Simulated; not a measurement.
Input (PBE0/def2-QZVPP):
A basis named .json is the Basis Set Exchange file of that set.

Input:
```yaml
crystal:
  periodic: [false, false, false]
  atoms:
    - {symbol: B, position_ang: [-0.23858232, -0.00199056, -1.32852059]}
    - {symbol: H, position_ang: [-0.34039407, 1.05302637, -1.89939799]}
    - {symbol: H, position_ang: [-0.34121778, -1.05871324, -1.89608599]}
    - {symbol: C, position_ang: [0.01327516, 0.00011076, 0.07392131]}
    - {symbol: O, position_ang: [0.22435906, 0.00187189, 1.24931988]}
basis:
  gaussian:
    orbitals: def2-QZVPP.json
hamiltonian:
  xc: {name: PBE0}
total_charge: -1
```

End of the output:

```
integrals: 0.08 GiB planned
670 factors; their error is unknown
mean field: 0.93 GiB planned
mean field evaluation 1: about -3784.2383 eV, gradient 4.4e1 eV
mean field evaluation 2: about -3771.4639 eV, gradient 8.6e1 eV
mean field evaluation 4: about -3789.7141 eV, gradient 5.3e0 eV
mean field evaluation 8: about -3789.7949 eV, gradient 2.2e-1 eV
mean field evaluation 16: about -3789.7950 eV, gradient 1.2e-5 eV
mean field -3789.79495126 eV, -139.2723956436 hartree, gradient 1.2e-5 eV, S^2 0.000000; 0 other end points of the search recorded, 0 dependent functions left out
reference -3789.79498142 eV, -139.2723967521 hartree; 11, 11 occupied and 220, 220 virtual orbitals, 670 factors
Total energy: -3789.79498142 eV, -139.2723967521 hartree
```
